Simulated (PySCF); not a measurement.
Work out the structure from these simulated measurements.

Formula: C2H5PSi.

| Quantity | Value |
| --- | --- |
| NMR, other nuclei | isotropic shieldings of nuclei other than C and H, by class: 423 (1 Si), 582 (1 P) ppm [GIAO PBE0/pcSseg-1] |
| 13C NMR | chemical shifts (computed TMS as zero) by class: 107.5 (1 C), 85.6 (1 C) ppm [GIAO PBE0/pcSseg-1] |
| Valence photoelectron | vertical ionisation energy: 9.61 eV [ΔSCF CAM-B3LYP/def2-SVPD] |
| Triplet | lowest triplet excitation (Tamm–Dancoff): 4.80 eV [TDA CAM-B3LYP/def2-SVPD] |
| Polarisability | 78.0 au [CAM-B3LYP/def2-SVPD] |
| UV, first state | lowest singlet excitation: 5.86 eV (212 nm, f = 0.000) [TDDFT CAM-B3LYP/def2-SVPD] |
| Rotational structure | rotational constants A, B, C: 9.895, 2.162, 1.841 GHz [PBE0-D3(BJ)/def2-SVP] |
| Dipole | 1.04 D [CAM-B3LYP/def2-SVPD] |
| 1H NMR | chemical shifts (computed TMS as zero) by class: 4.47 (2 H), 2.57 (1 H), 1.91 (2 H) ppm [GIAO PBE0/pcSseg-1] |
| UV, strongest line | among the 10 lowest singlet transitions: S6 at 6.90 eV (180 nm, f = 0.257) [TDDFT CAM-B3LYP/def2-SVPD] |

The electronic properties come from PySCF, for the isolated species, density fitting. Levels stand in brackets. The structure is a single PBE0-D3(BJ)/def2-SVP conformer in the gas phase; no vibrational or solvent corrections. Each NMR value is the plain mean over a class of atoms that symmetry, rotation or inversion makes alike.

Q: Propose a structure and show how it fits.

A: Numbering: `[CH:1]#[C:2][SiH2:3][PH2:4]`. 2 carbons fall into 2 classes; from least to most shielded: terminal alkyne carbon [C1] (107.5 ppm), alkyne carbon [C2] (85.6 ppm). Hydrogen classes from least to most shielded: 2 H on an SiH2 silicon, Si3 (4.47 ppm), 1 H on a terminal alkyne carbon, C1 (2.57 ppm), 2 H on a three-coordinate phosphorus, P4 (1.91 ppm). The other shieldings belong to: 423 ppm, SiH2 silicon [Si3]; 582 ppm, three-coordinate phosphorus [P4]. The first electron is taken from the HOMO, whose largest Löwdin shares are 0.54 on the three-coordinate phosphorus, 0.13 on the alkyne carbon, 0.12 on the terminal alkyne carbon and 0.09 on the SiH2 silicon. The optimised geometry has point group Cs and is an asymmetric top. Structure: `C#C[SiH2]P`. The assignments are read from this structure; whether some other isomer fits the data as well wasn't checked.

Shape of the structure used: `[CH:1]#[C:2][SiH2:3][PH2:4]`: H–P4–Si3–C2 -46°, H–P4–Si3–C2 48°.

Wall times with 9 atoms in the input: PBE0/pcSseg-1 NMR shielding, 7.3 s; PBE0-D3(BJ)/def2-SVP geometry optimisation, 19 s; TDDFT CAM-B3LYP/def2-SVPD, 25 s. They ran on one thread (processor not recorded). The times give a sense of scale, and aren't a controlled comparison.
